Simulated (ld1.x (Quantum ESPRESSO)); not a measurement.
**Cutoff test, lutetium (Lu), TM**

```json
{"Element": "lutetium", "Generator": "ld1.x (Quantum ESPRESSO) 7.5", "Type": "norm-conserving Troullier–Martins (Kleinman–Bylander form)", "Functional": "LDA (PZ)", "Relativity": "scalar-relativistic", "Frozen core": "[Kr] 4d10 4f14", "Valence charge": "11", "Reference configuration": "5s2 5p6 5d1 6s2 6p0", "Partial waves": "5p (bound): rc 1.85 bohr; 5d (bound): rc 1.80 bohr; 5s (bound): rc 1.45 bohr", "Local potential": "the s channel", "Core correction": "none"}
```

Occupied shells without a wave of their own: 6s. They enter only through the test configuration that unscreens the potential.

The pseudo-atom Hamiltonian at the reference potential is diagonalised in spherical Bessel functions j_l(qr) that vanish at 20 bohr, with q² up to the cutoff. All-electron valence levels (Ry): 5p -2.3358, 6p -0.1029, 5d -0.1411, 5s -4.4972, 6s -0.3534.

Task: How do the lowest levels (Ry) of each channel move with the cutoff, and are there ghosts?

Result:

```json
{"cutoff (Ry)": "8", "p #1": "-2.0615", "p #2": "-0.0837", "p #3": "0.0507", "d #1": "-0.0597", "s #1": "-3.9812", "s #2": "-0.3224", "f #1": "0.1002", "f #2": "0.2132", "Σ f·Δε (mRy)": "2846.9"}
{"cutoff (Ry)": "15", "p #1": "-2.3228", "p #2": "-0.1026", "p #3": "0.0455", "d #1": "-0.1235", "s #1": "-4.1446", "s #2": "-0.3296", "f #1": "0.1002", "f #2": "0.2131", "Σ f·Δε (mRy)": "874.2"}
{"cutoff (Ry)": "25", "p #1": "-2.3284", "p #2": "-0.1031", "p #3": "0.0454", "d #1": "-0.1405", "s #1": "-4.4182", "s #2": "-0.3554", "f #1": "0.1002", "f #2": "0.2131", "Σ f·Δε (mRy)": "224.4"}
{"cutoff (Ry)": "40", "p #1": "-2.3354", "p #2": "-0.1039", "p #3": "0.0452", "d #1": "-0.1410", "s #1": "-4.4710", "s #2": "-0.3644", "f #1": "0.1002", "f #2": "0.2131", "Σ f·Δε (mRy)": "58.2"}
{"cutoff (Ry)": "55", "p #1": "-2.3356", "p #2": "-0.1040", "p #3": "0.0452", "d #1": "-0.1410", "s #1": "-4.4828", "s #2": "-0.3649", "f #1": "0.1002", "f #2": "0.2131", "Σ f·Δε (mRy)": "32.6"}
{"cutoff (Ry)": "80", "p #1": "-2.3358", "p #2": "-0.1040", "p #3": "0.0452", "d #1": "-0.1410", "s #1": "-4.4958", "s #2": "-0.3661", "f #1": "0.1002", "f #2": "0.2131", "Σ f·Δε (mRy)": "3.2"}
{"cutoff (Ry)": "110", "p #1": "-2.3358", "p #2": "-0.1041", "p #3": "0.0452", "d #1": "-0.1410", "s #1": "-4.4965", "s #2": "-0.3662", "f #1": "0.1002", "f #2": "0.2131", "Σ f·Δε (mRy)": "1.7"}
{"cutoff (Ry)": "160", "p #1": "-2.3358", "p #2": "-0.1041", "p #3": "0.0452", "d #1": "-0.1410", "s #1": "-4.4972", "s #2": "-0.3663", "f #1": "0.1002", "f #2": "0.2131", "Σ f·Δε (mRy)": "0.1"}
{"cutoff (Ry)": "400", "p #1": "-2.3358", "p #2": "-0.1041", "p #3": "0.0452", "d #1": "-0.1410", "s #1": "-4.4972", "s #2": "-0.3663", "f #1": "0.1002", "f #2": "0.2131", "Σ f·Δε (mRy)": "0.0"}
```

Result: no extra level below or beside the all-electron valence levels (p, d, s, f tested); 10 mRy is reached at 70 Ry and 1 mRy at 120 Ry.

Its largest configuration-test error is -871 meV.

The calculation behind this took 3.9 s of wall time on one thread (processor not recorded).
